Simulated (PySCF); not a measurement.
# Working out the ionisation energy of Mn

Mn [Ar] 3d5 4s2 (6S) → Mn⁺ [Ar] 3d5 4s1 (7S). Calculation: PySCF 2.14, in aug-cc-pwCVTZ (10s9p7d4f3g, 127 functions); the non-relativistic Hamiltonian (point nucleus). Frozen: [Ar]. Energies in hartree (1 hartree = 27.21139 eV):

```
            part    Mn (lower)   Mn⁺ (upper)
             UHF  -1149.868947  -1149.649446
CCSD correlation     -0.142415     -0.097711
             (T)     -0.004778     -0.001642
```

Problem. What does Hartree-Fock give?

Solution. (-1149.649446) − (-1149.868947) = 0.219501 hartree = 5.973 eV.

Problem. What do CCSD and CCSD(T) give?

Solution. The CCSD correlation energies differ by 0.044704 hartree = 1.216 eV and the triples by 0.003136 hartree = 0.085 eV, so CCSD gives 7.189 eV and CCSD(T) 7.274 eV.

Measured between the centres of the two terms (NIST): 7.434 eV, so CCSD(T) (valence) is off by -0.160 eV.

The calculation is non-relativistic.

What remains against the reference includes basis incompleteness, the frozen core and higher excitations.

Cost: of two of the runs behind this (PySCF), the shorter needed 2.2 min of wall time and the longer 2.7 min, on one thread of Arm Neoverse V1. The hosts were shared, so the times are rough. Work shared with other runs, such as the integrals, isn't counted.
